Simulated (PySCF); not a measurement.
bifluoride (F2H), SMILES F.[F-] (of its parts, which are bonded in the computed structure), charge -1, multiplicity 1.

Coordinates come from a B3LYP-D3(BJ)/def2-TZVPD optimisation.

Two levels are set side by side: PBE/def2-TZVPD (PySCF) and CAM-B3LYP/def2-TZVPD (PySCF). Same geometry, gas phase. Differences are taken from unrounded values.

```
quantity                       PBE
---------------------------  -----
orbital gap (eV)              6.44
highest occupied level (eV)  -1.01
lowest empty level (eV)       5.42
mean polarisability (bohr³)   18.2
```

Problem. These are the PBE values. What does CAM-B3LYP give? (An estimate is asked for; the answer gives what the named calculation found.)

Solution. 
```
quantity                     CAM-B3LYP  PBE minus CAM-B3LYP
---------------------------  ---------  -------------------
orbital gap (eV)                 10.84                -4.40
highest occupied level (eV)      -4.58                 3.56
lowest empty level (eV)           6.26                -0.83
mean polarisability (bohr³)       16.1                  2.1
```

Without exact exchange PBE keeps part of each electron's self-repulsion, which lifts occupied levels and narrows the gap. PBE's more diffuse valence density responds more strongly to a field. Differences between two approximate levels are no errors against the true value.

Rough cost on one machine, each run with all the roots and properties that it gave: CAM-B3LYP against PBE within a factor of 2.
